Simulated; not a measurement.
Species: Lr2+. Configuration: [Rn] 5f14 7s1. All-electron calculation, Dirac Kohn-Sham, PBE, spin-unpolarised, spherical densities, finite nucleus; Fermi nuclear charge, rms radius 5.95 fm (estimated from 0.836 A^(1/3) + 0.57 fm). Program: a radial shooting solver on a logarithmic mesh with Libxc functionals.

Unscreened Slater integrals over Kohn-Sham orbitals (eV). Large and small components are both included. Empty in this configuration: 6d3/2.

| integral | value |
|---|---|
| F0(7s1/2,7s1/2) | 8.1739 |
| F0(7s1/2,5f7/2) | 10.324 |
| G3(7s1/2,5f7/2) | 0.57480 |
| F0(7s1/2,5f5/2) | 10.353 |
| G3(7s1/2,5f5/2) | 0.53896 |
| F0(7s1/2,6p3/2) | 9.8346 |
| G1(7s1/2,6p3/2) | 1.4395 |
| F0(7s1/2,6d3/2) | 8.9895 |
| G2(7s1/2,6d3/2) | 3.4803 |
| F0(5f7/2,5f7/2) | 24.700 |
| F2(5f7/2,5f7/2) | 12.190 |
| F4(5f7/2,5f7/2) | 7.9554 |
| F6(5f7/2,5f7/2) | 5.8429 |
| F0(5f7/2,5f5/2) | 25.097 |
| F2(5f7/2,5f5/2) | 12.400 |
| F4(5f7/2,5f5/2) | 8.0990 |
| G2(5f7/2,5f5/2) | 12.375 |
| G4(5f7/2,5f5/2) | 8.0858 |
| G6(5f7/2,5f5/2) | 5.9422 |
| F0(5f7/2,6p3/2) | 18.094 |
| F2(5f7/2,6p3/2) | 7.4381 |
| G2(5f7/2,6p3/2) | 4.3920 |
| G4(5f7/2,6p3/2) | 3.2881 |
| F0(5f7/2,6d3/2) | 13.193 |
| F2(5f7/2,6d3/2) | 3.9624 |
| G3(5f7/2,6d3/2) | 1.5804 |
| G5(5f7/2,6d3/2) | 1.1901 |
| F0(5f5/2,5f5/2) | 25.512 |
| F2(5f5/2,5f5/2) | 12.631 |
| F4(5f5/2,5f5/2) | 8.2609 |
| F0(5f5/2,6p3/2) | 18.233 |
| F2(5f5/2,6p3/2) | 7.3325 |
| G2(5f5/2,6p3/2) | 4.1375 |
| G4(5f5/2,6p3/2) | 3.1273 |
| F0(5f5/2,6d3/2) | 13.246 |
| F2(5f5/2,6d3/2) | 3.8455 |
| G1(5f5/2,6d3/2) | 1.8979 |
| G3(5f5/2,6d3/2) | 1.4539 |
| F0(6p3/2,6p3/2) | 15.589 |
| F2(6p3/2,6p3/2) | 8.5101 |
| F0(6p3/2,6d3/2) | 12.257 |
| F2(6p3/2,6d3/2) | 5.8938 |
| G1(6p3/2,6d3/2) | 6.7917 |
| G3(6p3/2,6d3/2) | 4.2035 |
| F0(6d3/2,6d3/2) | 10.504 |
| F2(6d3/2,6d3/2) | 5.5036 |

Run time: the calculation behind this needed 0.18 s of wall time on one thread (processor not recorded).
